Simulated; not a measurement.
A short molecular-dynamics run on C2H2ClFOSi (`FC1=CO[SiH]1Cl`).

```yaml
crystal:
  periodic: [false, false, false]
  atoms:
    - {symbol: F, position_ang: [0.664230, -1.331285, 1.767017]}
    - {symbol: C, position_ang: [0.385264, -0.571886, 0.720550]}
    - {symbol: C, position_ang: [1.153329, -0.246490, -0.326085]}
    - {symbol: O, position_ang: [0.398460, 0.562966, -1.179957]}
    - {symbol: Si, position_ang: [-0.942342, 0.337851, -0.169099]}
    - {symbol: Cl, position_ang: [-1.691500, 2.066601, 0.580210]}
    - {symbol: H, position_ang: [2.168202, -0.485664, -0.622721]}
    - {symbol: H, position_ang: [-2.043544, -0.389291, -0.825616]}
basis:
  gaussian: {orbitals: def2-SVP}
hamiltonian: {xc: {name: r2SCAN}}
md: {timestep: 1 fs, n_steps: 30, ensemble: nve, temperature: 1500, initial_velocities: maxwell_boltzmann, seed: 862}
```

```sh
$ dft run in.yaml --threads 4 --pin off --events-out ev --progress --plain --max-ram 10444MiB
```

```json
{"step": "0", "time (fs)": "0.0", "potential energy (eV)": "-27254.4016", "kinetic (eV)": "1.1633", "T (K)": "1500", "conserved (eV)": "-27253.2383"}
{"step": "1", "time (fs)": "1.0", "potential energy (eV)": "-27254.2897", "kinetic (eV)": "1.0597", "T (K)": "1366", "conserved (eV)": "-27253.2300"}
{"step": "2", "time (fs)": "2.0", "potential energy (eV)": "-27254.0878", "kinetic (eV)": "0.8714", "T (K)": "1124", "conserved (eV)": "-27253.2164"}
{"step": "3", "time (fs)": "3.0", "potential energy (eV)": "-27253.9840", "kinetic (eV)": "0.7657", "T (K)": "987", "conserved (eV)": "-27253.2183"}
{"step": "4", "time (fs)": "4.0", "potential energy (eV)": "-27253.9624", "kinetic (eV)": "0.7367", "T (K)": "950", "conserved (eV)": "-27253.2258"}
{"step": "5", "time (fs)": "5.0", "potential energy (eV)": "-27253.9140", "kinetic (eV)": "0.6873", "T (K)": "886", "conserved (eV)": "-27253.2267"}
{"step": "6", "time (fs)": "6.0", "potential energy (eV)": "-27253.8137", "kinetic (eV)": "0.5911", "T (K)": "762", "conserved (eV)": "-27253.2227"}
{"step": "7", "time (fs)": "7.0", "potential energy (eV)": "-27253.7141", "kinetic (eV)": "0.4956", "T (K)": "639", "conserved (eV)": "-27253.2185"}
{"step": "8", "time (fs)": "8.0", "potential energy (eV)": "-27253.6738", "kinetic (eV)": "0.4564", "T (K)": "588", "conserved (eV)": "-27253.2174"}
{"step": "9", "time (fs)": "9.0", "potential energy (eV)": "-27253.7068", "kinetic (eV)": "0.4865", "T (K)": "627", "conserved (eV)": "-27253.2203"}
{"step": "10", "time (fs)": "10.0", "potential energy (eV)": "-27253.7694", "kinetic (eV)": "0.5444", "T (K)": "702", "conserved (eV)": "-27253.2250"}
{"step": "11", "time (fs)": "11.0", "potential energy (eV)": "-27253.7989", "kinetic (eV)": "0.5743", "T (K)": "741", "conserved (eV)": "-27253.2246"}
{"step": "12", "time (fs)": "12.0", "potential energy (eV)": "-27253.8114", "kinetic (eV)": "0.5934", "T (K)": "765", "conserved (eV)": "-27253.2180"}
{"step": "13", "time (fs)": "13.0", "potential energy (eV)": "-27253.8924", "kinetic (eV)": "0.6706", "T (K)": "865", "conserved (eV)": "-27253.2217"}
{"step": "14", "time (fs)": "14.0", "potential energy (eV)": "-27253.9892", "kinetic (eV)": "0.7571", "T (K)": "976", "conserved (eV)": "-27253.2321"}
{"step": "15", "time (fs)": "15.0", "potential energy (eV)": "-27253.9613", "kinetic (eV)": "0.7298", "T (K)": "941", "conserved (eV)": "-27253.2315"}
{"step": "16", "time (fs)": "16.0", "potential energy (eV)": "-27253.8153", "kinetic (eV)": "0.5933", "T (K)": "765", "conserved (eV)": "-27253.2220"}
{"step": "17", "time (fs)": "17.0", "potential energy (eV)": "-27253.6925", "kinetic (eV)": "0.4789", "T (K)": "617", "conserved (eV)": "-27253.2136"}
{"step": "18", "time (fs)": "18.0", "potential energy (eV)": "-27253.7171", "kinetic (eV)": "0.5023", "T (K)": "648", "conserved (eV)": "-27253.2148"}
{"step": "19", "time (fs)": "19.0", "potential energy (eV)": "-27253.8702", "kinetic (eV)": "0.6454", "T (K)": "832", "conserved (eV)": "-27253.2248"}
{"step": "20", "time (fs)": "20.0", "potential energy (eV)": "-27254.0034", "kinetic (eV)": "0.7698", "T (K)": "993", "conserved (eV)": "-27253.2336"}
{"step": "21", "time (fs)": "21.0", "potential energy (eV)": "-27253.9841", "kinetic (eV)": "0.7519", "T (K)": "969", "conserved (eV)": "-27253.2323"}
{"step": "22", "time (fs)": "22.0", "potential energy (eV)": "-27253.8313", "kinetic (eV)": "0.6098", "T (K)": "786", "conserved (eV)": "-27253.2215"}
{"step": "23", "time (fs)": "23.0", "potential energy (eV)": "-27253.6918", "kinetic (eV)": "0.4744", "T (K)": "612", "conserved (eV)": "-27253.2175"}
{"step": "24", "time (fs)": "24.0", "potential energy (eV)": "-27253.6258", "kinetic (eV)": "0.4036", "T (K)": "520", "conserved (eV)": "-27253.2222"}
{"step": "25", "time (fs)": "25.0", "potential energy (eV)": "-27253.5744", "kinetic (eV)": "0.3519", "T (K)": "454", "conserved (eV)": "-27253.2225"}
{"step": "26", "time (fs)": "26.0", "potential energy (eV)": "-27253.5268", "kinetic (eV)": "0.3077", "T (K)": "397", "conserved (eV)": "-27253.2191"}
{"step": "27", "time (fs)": "27.0", "potential energy (eV)": "-27253.5270", "kinetic (eV)": "0.3094", "T (K)": "399", "conserved (eV)": "-27253.2176"}
{"step": "28", "time (fs)": "28.0", "potential energy (eV)": "-27253.5975", "kinetic (eV)": "0.3778", "T (K)": "487", "conserved (eV)": "-27253.2197"}
{"step": "29", "time (fs)": "29.0", "potential energy (eV)": "-27253.7067", "kinetic (eV)": "0.4817", "T (K)": "621", "conserved (eV)": "-27253.2249"}
{"step": "30", "time (fs)": "30.0", "potential energy (eV)": "-27253.7782", "kinetic (eV)": "0.5479", "T (K)": "706", "conserved (eV)": "-27253.2303"}
```

Velocities are drawn at the set temperature; a run this short doesn't reach equilibrium.

Frames (Å, forces in eV/Å):

```xyz
8
time=0.0 fs
F     0.664   -1.331    1.767    0.042   -0.153    0.195
C     0.385   -0.572    0.721   -0.276   -0.208    0.608
C     1.153   -0.246   -0.326    0.248    0.159   -0.391
O     0.398    0.563   -1.180    0.452    0.225   -0.565
Si   -0.942    0.338   -0.169   -0.629   -0.273    0.173
Cl   -1.692    2.067    0.580   -0.153    0.404    0.164
H     2.168   -0.486   -0.623    0.388   -0.088   -0.125
H    -2.044   -0.389   -0.826   -0.073   -0.065   -0.059
8
time=1.0 fs
F     0.675   -1.340    1.770   -0.077   -0.045    0.071
C     0.375   -0.575    0.728    0.592    0.098   -0.331
C     1.165   -0.238   -0.332   -2.369   -0.064    1.375
O     0.401    0.556   -1.179    0.494    0.381   -0.810
Si   -0.945    0.339   -0.175    0.295    0.385    0.979
Cl   -1.696    2.071    0.580   -0.071    0.396    0.145
H     2.129   -0.526   -0.600    2.100   -0.394   -0.730
H    -2.041   -0.320   -0.781   -0.964   -0.758   -0.698
8
time=2.0 fs
F     0.685   -1.348    1.773   -0.202    0.077   -0.065
C     0.366   -0.578    0.735    1.299    0.320   -1.018
C     1.175   -0.229   -0.337   -3.842   -0.337    2.597
O     0.404    0.550   -1.178    0.504    0.530   -1.050
Si   -0.947    0.340   -0.180    1.191    0.930    1.686
Cl   -1.700    2.075    0.580    0.012    0.399    0.131
H     2.110   -0.569   -0.583    2.856   -0.579   -1.031
H    -2.047   -0.258   -0.743   -1.816   -1.341   -1.250
8
time=3.0 fs
F     0.695   -1.357    1.776   -0.331    0.217   -0.221
C     0.357   -0.581    0.742    1.825    0.444   -1.442
C     1.182   -0.220   -0.340   -3.485   -1.072    3.110
O     0.408    0.544   -1.178    0.469    0.672   -1.269
Si   -0.949    0.342   -0.185    1.569    1.130    2.062
Cl   -1.705    2.079    0.580    0.095    0.405    0.122
H     2.118   -0.619   -0.577    2.011   -0.220   -0.875
H    -2.071   -0.209   -0.717   -2.153   -1.576   -1.486
8
time=4.0 fs
F     0.705   -1.365    1.778   -0.461    0.373   -0.394
C     0.350   -0.584    0.747    2.203    0.477   -1.650
C     1.186   -0.212   -0.341   -2.186   -2.116    3.174
O     0.411    0.539   -1.179    0.403    0.794   -1.439
Si   -0.951    0.343   -0.188    1.152    0.937    2.024
Cl   -1.709    2.083    0.580    0.174    0.406    0.112
H     2.146   -0.670   -0.579    0.415    0.539   -0.499
H    -2.115   -0.174   -0.705   -1.700   -1.410   -1.328
8
time=5.0 fs
F     0.715   -1.373    1.781   -0.590    0.538   -0.575
C     0.345   -0.586    0.751    2.468    0.438   -1.696
C     1.189   -0.206   -0.339   -1.037   -3.008    3.060
O     0.415    0.533   -1.180    0.327    0.874   -1.523
Si   -0.952    0.346   -0.192    0.189    0.546    1.717
Cl   -1.714    2.087    0.580    0.248    0.392    0.099
H     2.177   -0.716   -0.586   -0.909    1.250   -0.151
H    -2.175   -0.154   -0.706   -0.695   -1.029   -0.931
8
time=6.0 fs
F     0.724   -1.381    1.783   -0.714    0.702   -0.754
C     0.342   -0.588    0.754    2.637    0.347   -1.617
C     1.190   -0.203   -0.334   -0.381   -3.530    2.851
O     0.420    0.529   -1.183    0.255    0.896   -1.494
Si   -0.953    0.348   -0.194   -0.834    0.175    1.343
Cl   -1.718    2.092    0.580    0.313    0.359    0.082
H     2.200   -0.750   -0.594   -1.661    1.697    0.096
H    -2.243   -0.143   -0.716    0.386   -0.648   -0.507
8
time=7.0 fs
F     0.733   -1.389    1.785   -0.828    0.854   -0.918
C     0.340   -0.589    0.755    2.707    0.227   -1.441
C     1.191   -0.202   -0.327   -0.156   -3.678    2.544
O     0.424    0.525   -1.186    0.185    0.856   -1.342
Si   -0.954    0.350   -0.197   -1.600   -0.076    1.010
Cl   -1.722    2.096    0.580    0.368    0.311    0.063
H     2.207   -0.768   -0.602   -1.917    1.872    0.252
H    -2.306   -0.138   -0.730    1.240   -0.365   -0.169
8
time=8.0 fs
F     0.742   -1.396    1.786   -0.925    0.986   -1.058
C     0.341   -0.590    0.755    2.668    0.091   -1.183
C     1.192   -0.204   -0.319   -0.282   -3.484    2.147
O     0.428    0.521   -1.190    0.108    0.759   -1.072
Si   -0.956    0.353   -0.198   -2.030   -0.212    0.737
Cl   -1.726    2.101    0.581    0.412    0.251    0.043
H     2.195   -0.768   -0.606   -1.751    1.794    0.320
H    -2.358   -0.137   -0.747    1.801   -0.185    0.066
8
time=9.0 fs
F     0.750   -1.403    1.787   -1.002    1.091   -1.169
C     0.345   -0.592    0.755    2.508   -0.053   -0.851
C     1.193   -0.209   -0.308   -0.773   -2.940    1.704
O     0.433    0.518   -1.195    0.011    0.620   -0.707
Si   -0.958    0.355   -0.200   -2.166   -0.265    0.509
Cl   -1.730    2.106    0.581    0.445    0.185    0.024
H     2.167   -0.751   -0.608   -1.131    1.443    0.272
H    -2.392   -0.138   -0.762    2.109   -0.081    0.217
8
time=10.0 fs
F     0.758   -1.409    1.788   -1.056    1.168   -1.247
C     0.350   -0.593    0.753    2.213   -0.205   -0.445
C     1.193   -0.216   -0.296   -1.691   -2.024    1.288
O     0.437    0.515   -1.200   -0.117    0.458   -0.279
Si   -0.961    0.357   -0.201   -2.069   -0.268    0.321
Cl   -1.734    2.110    0.581    0.468    0.116    0.007
H     2.128   -0.720   -0.608    0.032    0.785    0.050
H    -2.406   -0.139   -0.776    2.220   -0.030    0.305
8
time=11.0 fs
F     0.765   -1.414    1.787   -1.086    1.217   -1.289
C     0.357   -0.594    0.751    1.763   -0.371    0.046
C     1.192   -0.225   -0.283   -2.890   -0.850    0.914
O     0.442    0.513   -1.206   -0.281    0.294    0.175
Si   -0.965    0.359   -0.203   -1.776   -0.238    0.179
Cl   -1.738    2.115    0.581    0.484    0.045   -0.008
H     2.089   -0.682   -0.606    1.624   -0.074   -0.352
H    -2.399   -0.141   -0.786    2.162   -0.023    0.336
8
time=12.0 fs
F     0.772   -1.419    1.786   -1.090    1.235   -1.293
C     0.365   -0.596    0.750    1.132   -0.560    0.644
C     1.189   -0.235   -0.269   -3.589    0.162    0.341
O     0.446    0.511   -1.211   -0.478    0.142    0.619
Si   -0.970    0.362   -0.204   -1.296   -0.175    0.106
Cl   -1.742    2.120    0.581    0.491   -0.027   -0.025
H     2.066   -0.644   -0.609    2.904   -0.714   -0.696
H    -2.372   -0.143   -0.794    1.926   -0.063    0.304
8
time=13.0 fs
F     0.778   -1.423    1.785   -1.070    1.223   -1.253
C     0.374   -0.598    0.748    0.308   -0.776    1.364
C     1.183   -0.244   -0.255   -2.729    0.583   -0.864
O     0.450    0.509   -1.216   -0.693    0.010    1.028
Si   -0.975    0.364   -0.205   -0.606   -0.064    0.137
Cl   -1.745    2.125    0.581    0.491   -0.102   -0.046
H     2.071   -0.613   -0.617    2.824   -0.705   -0.551
H    -2.325   -0.145   -0.798    1.475   -0.169    0.185
8
time=14.0 fs
F     0.783   -1.427    1.782   -1.027    1.178   -1.166
C     0.384   -0.601    0.748   -0.652   -1.003    2.161
C     1.174   -0.253   -0.242   -0.450    0.607   -2.671
O     0.453    0.506   -1.220   -0.894   -0.104    1.390
Si   -0.980    0.366   -0.206    0.325    0.129    0.311
Cl   -1.748    2.130    0.581    0.483   -0.183   -0.073
H     2.102   -0.589   -0.631    1.452   -0.255    0.101
H    -2.265   -0.149   -0.801    0.764   -0.369   -0.054
8
time=15.0 fs
F     0.789   -1.430    1.779   -0.968    1.093   -1.022
C     0.393   -0.605    0.750   -1.592   -1.184    2.874
C     1.165   -0.262   -0.231    1.997    0.687   -4.471
O     0.456    0.504   -1.224   -1.051   -0.203    1.699
Si   -0.985    0.368   -0.207    1.474    0.423    0.645
Cl   -1.752    2.134    0.582    0.468   -0.271   -0.108
H     2.148   -0.567   -0.645   -0.140    0.134    0.809
H    -2.198   -0.157   -0.804   -0.188   -0.679   -0.426
8
time=16.0 fs
F     0.793   -1.432    1.776   -0.893    0.963   -0.813
C     0.401   -0.610    0.754   -2.311   -1.227    3.262
C     1.158   -0.270   -0.223    3.724    0.912   -5.709
O     0.459    0.502   -1.226   -1.152   -0.282    1.947
Si   -0.990    0.370   -0.208    2.652    0.770    1.078
Cl   -1.755    2.139    0.582    0.448   -0.366   -0.154
H     2.192   -0.544   -0.650   -1.268    0.282    1.258
H    -2.132   -0.171   -0.812   -1.201   -1.052   -0.870
8
time=17.0 fs
F     0.797   -1.434    1.772   -0.800    0.780   -0.532
C     0.406   -0.615    0.760   -2.653   -1.051    3.107
C     1.154   -0.277   -0.220    4.484    1.140   -6.122
O     0.460    0.499   -1.228   -1.197   -0.332    2.122
Si   -0.994    0.372   -0.209    3.474    1.003    1.427
Cl   -1.758    2.144    0.582    0.424   -0.462   -0.207
H     2.224   -0.519   -0.643   -1.831    0.245    1.406
H    -2.078   -0.195   -0.827   -1.900   -1.322   -1.200
8
time=18.0 fs
F     0.801   -1.436    1.768   -0.686    0.540   -0.180
C     0.410   -0.622    0.769   -2.583   -0.626    2.326
C     1.153   -0.283   -0.222    4.306    1.259   -5.671
O     0.461    0.497   -1.228   -1.194   -0.348    2.216
Si   -0.996    0.375   -0.209    3.599    0.898    1.463
Cl   -1.761    2.148    0.582    0.401   -0.551   -0.265
H     2.239   -0.491   -0.623   -1.893    0.102    1.299
H    -2.041   -0.232   -0.855   -1.950   -1.273   -1.188
8
time=19.0 fs
F     0.804   -1.437    1.764   -0.553    0.248    0.233
C     0.412   -0.628    0.780   -2.189    0.000    1.030
C     1.156   -0.288   -0.229    3.272    1.258   -4.481
O     0.461    0.494   -1.226   -1.150   -0.329    2.225
Si   -0.998    0.378   -0.208    3.079    0.393    1.134
Cl   -1.763    2.152    0.582    0.379   -0.627   -0.322
H     2.235   -0.462   -0.591   -1.441   -0.100    0.969
H    -2.024   -0.281   -0.893   -1.398   -0.843   -0.788
8
time=20.0 fs
F     0.807   -1.438    1.760   -0.406   -0.075    0.678
C     0.412   -0.635    0.792   -1.632    0.722   -0.530
C     1.161   -0.293   -0.239    1.466    1.191   -2.804
O     0.461    0.491   -1.224   -1.065   -0.280    2.151
Si   -0.998    0.381   -0.207    2.290   -0.340    0.621
Cl   -1.766    2.156    0.581    0.364   -0.687   -0.375
H     2.218   -0.434   -0.549   -0.400   -0.332    0.448
H    -2.020   -0.338   -0.939   -0.618   -0.199   -0.190
8
time=21.0 fs
F     0.810   -1.440    1.756   -0.262   -0.395    1.107
C     0.410   -0.642    0.803   -1.066    1.418   -2.063
C     1.168   -0.296   -0.251   -0.846    1.088   -1.001
O     0.460    0.487   -1.220   -0.945   -0.203    1.999
Si   -0.997    0.384   -0.206    1.572   -1.067    0.145
Cl   -1.769    2.160    0.581    0.357   -0.736   -0.422
H     2.196   -0.409   -0.503    1.132   -0.539   -0.147
H    -2.022   -0.397   -0.987    0.057    0.434    0.382
8
time=22.0 fs
F     0.813   -1.441    1.753   -0.140   -0.664    1.460
C     0.408   -0.647    0.812   -0.589    1.982   -3.332
C     1.174   -0.299   -0.264   -2.831    0.909    0.505
O     0.458    0.484   -1.214   -0.797   -0.097    1.774
Si   -0.996    0.387   -0.205    1.043   -1.650   -0.182
Cl   -1.771    2.164    0.581    0.358   -0.778   -0.464
H     2.186   -0.389   -0.458    2.451   -0.635   -0.573
H    -2.023   -0.452   -1.031    0.506    0.931    0.811
8
time=23.0 fs
F     0.815   -1.443    1.750   -0.063   -0.834    1.681
C     0.405   -0.651    0.819   -0.231    2.348   -4.203
C     1.177   -0.300   -0.277   -3.347    0.614    1.480
O     0.456    0.480   -1.208   -0.642    0.047    1.481
Si   -0.995    0.389   -0.204    0.682   -2.057   -0.348
Cl   -1.773    2.168    0.580    0.367   -0.818   -0.502
H     2.199   -0.375   -0.419    2.486   -0.570   -0.676
H    -2.020   -0.498   -1.068    0.748    1.270    1.087
8
time=24.0 fs
F     0.818   -1.445    1.749   -0.048   -0.872    1.731
C     0.402   -0.652    0.823    0.040    2.487   -4.641
C     1.178   -0.302   -0.289   -2.321    0.260    2.085
O     0.453    0.477   -1.201   -0.497    0.230    1.125
Si   -0.993    0.391   -0.203    0.438   -2.303   -0.383
Cl   -1.776    2.171    0.580    0.381   -0.860   -0.536
H     2.236   -0.367   -0.386    1.170   -0.414   -0.618
H    -2.009   -0.532   -1.094    0.837    1.472    1.237
8
time=25.0 fs
F     0.820   -1.448    1.748   -0.104   -0.765    1.603
C     0.399   -0.652    0.823    0.271    2.396   -4.675
C     1.177   -0.303   -0.299   -0.822   -0.050    2.551
O     0.451    0.474   -1.193   -0.364    0.445    0.723
Si   -0.991    0.392   -0.202    0.277   -2.409   -0.321
Cl   -1.778    2.174    0.579    0.401   -0.909   -0.568
H     2.284   -0.363   -0.359   -0.472   -0.270   -0.601
H    -1.990   -0.552   -1.108    0.813    1.561    1.289
8
time=26.0 fs
F     0.823   -1.451    1.748   -0.224   -0.529    1.319
C     0.397   -0.650    0.819    0.486    2.101   -4.361
C     1.176   -0.304   -0.307    0.347   -0.266    2.920
O     0.448    0.471   -1.185   -0.241    0.675    0.299
Si   -0.989    0.391   -0.201    0.195   -2.380   -0.182
Cl   -1.780    2.177    0.578    0.424   -0.966   -0.596
H     2.328   -0.361   -0.338   -1.679   -0.179   -0.651
H    -1.964   -0.557   -1.110    0.692    1.545    1.251
8
time=27.0 fs
F     0.825   -1.454    1.749   -0.390   -0.201    0.927
C     0.394   -0.646    0.811    0.675    1.641   -3.760
C     1.174   -0.305   -0.312    1.017   -0.381    3.145
O     0.444    0.468   -1.176   -0.120    0.900   -0.121
Si   -0.987    0.390   -0.200    0.209   -2.200    0.038
Cl   -1.782    2.179    0.577    0.450   -1.031   -0.621
H     2.355   -0.361   -0.323   -2.303   -0.135   -0.721
H    -1.931   -0.547   -1.100    0.461    1.408    1.112
8
time=28.0 fs
F     0.828   -1.457    1.750   -0.575    0.171    0.480
C     0.393   -0.641    0.801    0.815    1.068   -2.938
C     1.174   -0.307   -0.315    1.251   -0.393    3.186
O     0.441    0.466   -1.168    0.004    1.105   -0.516
Si   -0.985    0.389   -0.200    0.354   -1.836    0.367
Cl   -1.784    2.182    0.576    0.478   -1.101   -0.640
H     2.361   -0.363   -0.315   -2.416   -0.128   -0.777
H    -1.893   -0.523   -1.079    0.089    1.115    0.837
8
time=29.0 fs
F     0.829   -1.460    1.752   -0.758    0.544    0.027
C     0.392   -0.635    0.788    0.879    0.432   -1.954
C     1.174   -0.308   -0.315    1.065   -0.300    3.024
O     0.438    0.465   -1.160    0.137    1.273   -0.865
Si   -0.983    0.386   -0.199    0.673   -1.248    0.846
Cl   -1.785    2.183    0.574    0.507   -1.172   -0.651
H     2.343   -0.365   -0.315   -2.040   -0.154   -0.809
H    -1.855   -0.489   -1.050   -0.463    0.625    0.383
8
time=30.0 fs
F     0.831   -1.463    1.753   -0.921    0.884   -0.393
C     0.391   -0.628    0.774    0.849   -0.223   -0.858
C     1.176   -0.311   -0.313    0.378   -0.097    2.658
O     0.435    0.464   -1.153    0.276    1.395   -1.158
Si   -0.980    0.384   -0.198    1.170   -0.443    1.482
Cl   -1.787    2.185    0.572    0.537   -1.237   -0.653
H     2.306   -0.369   -0.322   -1.094   -0.219   -0.820
H    -1.821   -0.449   -1.018   -1.195   -0.060   -0.257
```

Hardware: 4 threads of an AMD EPYC 7B13 on a shared host. Wall time 45 s, peak host memory 0.5 GiB.
